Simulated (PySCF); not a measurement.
Compound: RuCp(CO)2(vinyl), C9H8O2Ru (singlet state).
SMILES: `C=[CH][Ru+]1234(<-[C-]#[O+])(<-[C-]#[O+])<-[cH]5[cH]->1[cH]->2[cH-]->3[cH]->45`

The closed-shell ground state was solved at several levels (PySCF, density fitting, gas phase). Isolated species at its PBE0-D3(BJ)/def2-SVP geometry, gas phase. Atoms past krypton carry effective core potentials; spin–orbit coupling is left out.

```
                           level  basis functions  HOMO (eV)  LUMO (eV)  gap (eV)  dipole (D)
 PBE0/pcSseg-1 (def2-TZVP on Ru)              267      -6.56      -0.83      5.73        3.60
B3LYP/pcSseg-1 (def2-TZVP on Ru)              267      -6.33      -1.05      5.28        3.61
```

Q: What might PBE0/def2-SVPD (324 basis functions) give for the same quantities?

A: HOMO -6.60 eV, LUMO -0.87 eV, gap 5.73 eV, dipole 3.66 D.

Q: How far do the dipole and the HOMO energy spread over the levels?

A: The dipole runs from 3.60 to 3.66 D (mean 3.62 D) and the HOMO from -6.60 to -6.33 eV.

Wall-clock times with 20 atoms in the input: B3LYP/pcSseg-1 Ru:def2-TZVP NMR shielding, 4.1 min; PBE0/pcSseg-1 Ru:def2-TZVP NMR shielding, 5.3 min; TDDFT PBE0/def2-SVPD, 7.8 min. They ran on one thread of Intel Xeon at 2.5 GHz. This isn't a like-for-like benchmark. The hosts were shared, so the times are rough.
